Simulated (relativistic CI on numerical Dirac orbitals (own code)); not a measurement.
## Ions with 32 electrons, Cm LXV to Lr LXXII

These numbers are calculated, not measured: Dirac-Coulomb-Breit CI, orbitals from a KLI potential per configuration, model QED, unscaled Slater integrals (own radial code, finite nucleus).

Configuration list (outside the closed core [Ar] 3d10): 4s2 4p2, 4s 4p3, 4p4, 4s2 4p 4d, 4s2 4d2, 4s 4p2 4d, 4s2 4p 4f. Levels of other configurations are missing.

Energies above each ion's lowest level, in eV. Levels are followed by their leading LS label, which can pass from one level to another where the coupling changes.

| Ion | 4s2 4p2 3P_0 | 4s2 4p2 3P_1 | 4s2 4p2 1D_2 | 4s 4p3 3P°_2 | 4s2 4p 4d 3F°_2 |
| --- | --- | --- | --- | --- | --- |
| Cm LXV | 0 | 387.15 | 393.3 | 548.02 | 622.11 |
| Bk LXVI | 0 | 410.4 | 416.63 | 574.51 | 649.08 |
| Cf LXVII | 0 | 434.87 | 441.16 | 602.22 | 677.27 |
| Es LXVIII | 0 | 460.61 | 466.96 | 631.24 | 706.75 |
| Fm LXIX | 0 | 487.69 | 494.1 | 661.58 | 737.58 |
| Md LXX | 0 | 516.19 | 522.65 | 693.38 | 769.84 |
| No LXXI | 0 | 546.17 | 552.69 | 726.67 | 803.59 |
| Lr LXXII | 0 | 577.69 | 584.27 | 761.44 | 838.91 |

The lowest level keeps the configuration 4s2 4p2 and J = 0 throughout.

Between Z = 100 and 103 the energy of 4s2 4p2 3P_1 follows a local power law Z^5.7. For orientation: electrostatic splittings inside a shell grow about linearly with the screened charge, excitations that change n as its square, and fine structure as its fourth power; written in Z itself the exponents are larger, since the screened charge grows faster in proportion.

Time and hardware: 8 timed runs behind this took 0.19 to 0.2 s of wall time each (median 0.19 s), on one thread (processor not recorded).
